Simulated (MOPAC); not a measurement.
MOPAC input (PM7):

```
PM7 FORCE THERMO(298,298) PRECISE LET GEO-OK AUX(PRECISION=9) THREADS=1
F2S

F    -1.17814571 1   -0.50125723 1    0.01552583 1
S    -0.00569563 1    0.54848042 1    0.00739301 1
F     1.18829467 1   -0.47608898 1   -0.02869954 1
```

From the last part of the output:

```
     F    3   0.426293   3.795276   3.981946

          HEAT OF FORMATION =     -68.877889 KCALS/MOLE

          ZERO POINT ENERGY       2.504 KCAL/MOL

           NORMAL COORDINATE ANALYSIS (Total motion = 1 Angstrom)

   Root No.       1         2         3

                 1 A1      2 A1      1 B2

                 264.6     742.9     744.3

           1   -0.1338    0.3621    0.3459
           2   -0.3656    0.0082    0.0000
           3    0.0000   -0.0000   -0.0000
           4   -0.1459   -0.1816   -0.2318
           5    0.1665    0.2072   -0.2032
           6   -0.0000   -0.0000    0.0000
           7    0.3800   -0.0556    0.0453
           8    0.0847   -0.3579    0.3429
           9   -0.0000    0.0000   -0.0000

           MASS-WEIGHTED COORDINATE ANALYSIS (NORMAL COORDINATES)

   Root No.       1         2         3

                 1 A1      2 A1      1 B2

                 264.6     742.9     744.3

           1   -0.2154    0.5795    0.5471
           2   -0.5886    0.0132    0.0000
           3    0.0000   -0.0000   -0.0000
           4   -0.3051   -0.3775   -0.4764
           5    0.3481    0.4308   -0.4175
           6   -0.0000   -0.0000    0.0000
           7    0.6118   -0.0890    0.0717
           8    0.1364   -0.5727    0.5424
           9   -0.0000    0.0000   -0.0000

          DESCRIPTION OF VIBRATIONS

 VIBRATION          1    1A1         ATOM PAIR     ENERGY CONTRIBUTION    RADIAL
 FREQUENCY           264.62         F 1 -- S 2         +50.0% ( 78.6%)      0.9%
 TRANSITION DIPOLE   1.0874         S 2 -- F 3         +50.0% ( 78.6%)      0.9%
 TRAVEL (Ang.)       0.1864
 REDUCED MASS        7.3365
 EFFECTIVE MASS     22.4535
 FORCE CONSTANT      0.3027

 VIBRATION          2    2A1         ATOM PAIR     ENERGY CONTRIBUTION    RADIAL
 FREQUENCY           742.91         F 1 -- S 2         +50.0% ( 73.8%)     84.0%
 TRANSITION DIPOLE   1.7846         S 2 -- F 3         +50.0% ( 73.8%)     84.0%
 TRAVEL (Ang.)       0.1083
 REDUCED MASS        7.7396
 EFFECTIVE MASS     22.9245
 FORCE CONSTANT      2.5167

 VIBRATION          3    1B2         ATOM PAIR     ENERGY CONTRIBUTION    RADIAL
 FREQUENCY           744.27         S 2 -- F 3         +50.0% ( 77.0%)     85.7%
 TRANSITION DIPOLE   2.3580         F 1 -- S 2         +50.0% ( 77.0%)     85.7%
 TRAVEL (Ang.)       0.1028
 REDUCED MASS        8.5678
 EFFECTIVE MASS     23.8318
 FORCE CONSTANT      2.7963

      SYMMETRY NUMBER FOR POINT-GROUP C2v =  2

          SYSTEM IS A GROUND STATE

 F2S

          MOLECULE IS NOT LINEAR

          THERE ARE  3 GENUINE VIBRATIONS IN THIS SYSTEM
          THIS THERMODYNAMICS CALCULATION IS LIMITED TO
          MOLECULES WHICH HAVE NO INTERNAL ROTATIONS

                    CALCULATED THERMODYNAMIC PROPERTIES
                                          *
   TEMP. (K)   PARTITION FUNCTION   H.O.F.    ENTHALPY  HEAT CAPACITY ENTROPY
                                   KCAL/MOL   CAL/MOLE    CAL/K/MOL  CAL/K/MOL

 298.00  VIB.     0.1466D+01                   412.9998     3.2326     2.1463
         ROT.     0.1021D+05                   888.2803     2.9808    21.3258
         INT.     0.1498D+05                  1301.2801     6.2134    23.4721
         TRA.     0.5669D+27                  1480.4672     4.9680    38.6550
         TOT.                      -68.878    2781.7472    11.1814    62.1271

   *: NOTE: HEATS OF FORMATION ARE RELATIVE TO THE
            ELEMENTS IN THEIR STANDARD STATE AT 298K
              (=  Standard Enthalpy of Formation).

            Hvib:  Zero-point energy is not included.
                   frequencies of less than zero cm-1 are not included.
            Hrot = (3/2)RT
            Htra = (3/2)RT + pV = (5/2)RT

            Heat capacity is Cp, not Cv

          For more information, see: HTTP://OpenMOPAC.net/Manual/thermochemistry.html

           FORCE CONSTANT IN CARTESIAN COORDINATES (Millidynes/A)

    ATOM   CHEMICAL       X               Y               Z
   NUMBER   SYMBOL  FORCE CONSTANT  FORCE CONSTANT  FORCE CONSTANT

      1       F        3.967016        0.273387        0.000250
      2       S        3.984149        3.919207       -0.000666
      3       F        0.374869        3.865534        0.000250

 **********************
 *                    *
 * JOB ENDED NORMALLY *
 *                    *
 **********************

 == MOPAC DONE ==
```
